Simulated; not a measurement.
Species: H₂BrOSi, SMILES `[O-][SiH2]Br` (charge -1, multiplicity 1).

Problem. Give a relaxed geometry from CAM-B3LYP-D3(BJ)/def2-TZVPD.

Solution. Several could match; the one computed here: the end point of this relaxation (other conformers can exist; outside a Z-matrix the atoms follow the SMILES, hydrogens last).
Z-matrix (Å, degrees):
```
Si
O 1 1.5416
H 1 1.4969 2 118.44
H 1 1.4969 3 105.71 2 135.64
Br 1 2.3752 3 97.86 4 100.49
```
